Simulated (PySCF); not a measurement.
C8H18N2.
Structure used (PBE0-D3(BJ)/def2-SVP), in Å, numbered top down from 1:
```xyz
28
C8H18N2 angstrom
C     -0.1860    1.3259   -2.8185
N     -0.9451    0.5655   -2.1215
N     -0.5336   -0.1023   -1.0559
C      0.7637    0.1608   -0.4776
C      1.8950   -0.6689   -1.0787
C      3.2537   -0.2885   -0.5157
C     -1.5867   -0.7478   -0.2469
C     -1.0248   -2.0215    0.3888
C     -2.0764    0.2208    0.8359
C     -2.7534   -1.1367   -1.1515
H     -0.6411    1.8227   -3.6797
H      0.8816    1.5063   -2.6270
H      0.7154   -0.0167    0.6071
H      0.9881    1.2395   -0.5913
H      1.6859   -1.7344   -0.8897
H      1.8890   -0.5509   -2.1744
H      4.0574   -0.9036   -0.9468
H      3.4948    0.7663   -0.7258
H      3.2863   -0.4198    0.5784
H     -1.8096   -2.5206    0.9761
H     -0.6789   -2.7208   -0.3872
H     -0.1862   -1.8207    1.0714
H     -1.2661    0.4980    1.5284
H     -2.4606    1.1408    0.3701
H     -2.8849   -0.2292    1.4322
H     -3.2365   -0.2548   -1.5879
H     -2.4067   -1.7721   -1.9793
H     -3.4944   -1.6980   -0.5627
```

ESP-fitted charges (e) from the PBE0/pcSseg-1 density (PySCF), one withheld:

| atom | bonded to | charge |
| --- | --- | --- |
| C1 | N2 H11 H12 | -0.2773 |
| N2 | C1 N3 | -0.2351 |
| N3 | N2 C4 C7 | -0.1023 |
| C4 | N3 C5 H13 H14 | -0.0302 |
| C5 | C4 C6 H15 H16 | ? |
| C6 | C5 H17 H18 H19 | -0.3668 |
| C7 | N3 C8 C9 C10 | +0.6567 |
| C8 | C7 H20 H21 H22 | -0.6369 |
| C9 | C7 H23 H24 H25 | -0.4814 |
| C10 | C7 H26 H27 H28 | -0.5343 |
| H11 | C1 | +0.1442 |
| H12 | C1 | +0.1434 |
| H13 | C4 | +0.0581 |
| H14 | C4 | +0.0610 |
| H15 | C5 | +0.0087 |
| H16 | C5 | +0.0307 |
| H17 | C6 | +0.1011 |
| H18 | C6 | +0.0873 |
| H19 | C6 | +0.0869 |
| H20 | C8 | +0.1556 |
| H21 | C8 | +0.1443 |
| H22 | C8 | +0.1650 |
| H23 | C9 | +0.0970 |
| H24 | C9 | +0.1332 |
| H25 | C9 | +0.1126 |
| H26 | C10 | +0.1177 |
| H27 | C10 | +0.1303 |
| H28 | C10 | +0.1370 |

Question: What is the charge on C5?

Answer: The charges add up to the total charge, 0. The others sum to -0.0935, which leaves +0.0935 e for C5 (chain CH2 carbon); the computed value is +0.0936, the difference coming from rounding.

Question: Add each hydrogen's charge to the atom that carries it.

Answer: C1 +0.0103, C4 +0.0889, C5 +0.1330, C6 -0.0915, C8 -0.1720, C9 -0.1386, C10 -0.1493. Atoms without hydrogen keep their charges.

Question: Across which bond do the charges differ most?

Answer: C7–C8: +0.6567 on C7 against -0.6369 on C8, a difference of 1.2936 e.

Question: Take the bonds between elements whose Pauling electronegativities differ by more than 0.25. In how many does the more electronegative atom carry the lower charge?

Answer: In 18 of 21; it doesn't in C1–N2, C5–H15 and C5–H16.

Question: How much positive and how much negative charge does this set hold in all?

Answer: +2.6644 e on 20 atoms and -2.6643 e on 8.

The ESP scheme is a least-squares fit of atom-centred charges to the potential on four shells outside the van der Waals surface, with the total charge fixed. Isolated species at its PBE0-D3(BJ)/def2-SVP geometry (one conformer only).

These values come from a run that also computed NMR shieldings. On one thread of an AMD EPYC 9R45, no GPU, on a shared host, this took 57 s and 1.3 GiB of memory at its peak.
